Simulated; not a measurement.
Values are calculated unless marked as measured or tabulated.
Question: The mean radii <r> (bohr) of the occupied orbitals of an atom or ion are listed with their occupations. Code: a radial shooting solver on a logarithmic mesh with Libxc functionals. Model: scalar-relativistic Kohn-Sham, SCAN, spin-polarised, spherical densities, finite nucleus; meta-GGA in the generalised Kohn-Sham scheme; Fermi nuclear charge, rms radius of each element as measured or else 0.836 A^(1/3) + 0.57 fm.

orbital  occ.      <r>
1s down     1  0.01181
1s up       1  0.01181
2s up       1  0.04948
2s down     1  0.04948
2p up       3  0.04750
2p down     3  0.04750
3s up       1   0.1280
3s down     1   0.1280
3p up       3   0.1346
3p down     3   0.1345
3d up       5   0.1232
3d down     5   0.1232
4s up       1   0.2745
4s down     1   0.2746
4p up       3   0.2998
4p down     3   0.2998
4d up       5   0.3099
4d down     5   0.3098
4f up       7   0.2992
4f down     7   0.2991
5s up       1   0.5547
5s down     1   0.5536
5p up       3   0.6255
5p down     3   0.6250
5d up       5   0.7092
5d down     5   0.7108
6s up       1    1.123
6s down     1    1.132
5f up       6   0.8777
6p up       3    1.313
6p down     3    1.318

Name the element and its charge. Open shells, if any, are filled with parallel spins first.

Answer: Z = 101, mendelevium, charge +9: Md9+ in [Rn] 5f6. The 1s radius gives Z: for a bare nucleus <r> = (2 gamma + 1)/(2Z) with gamma = sqrt(1 - (Z/c)^2), 0.01164 bohr for Z = 101, and screening makes it slightly larger (0.01181 here). The occupations add up to 92, and the charge is Z minus that.

The run behind this took 0.34 s on one thread (processor not recorded).
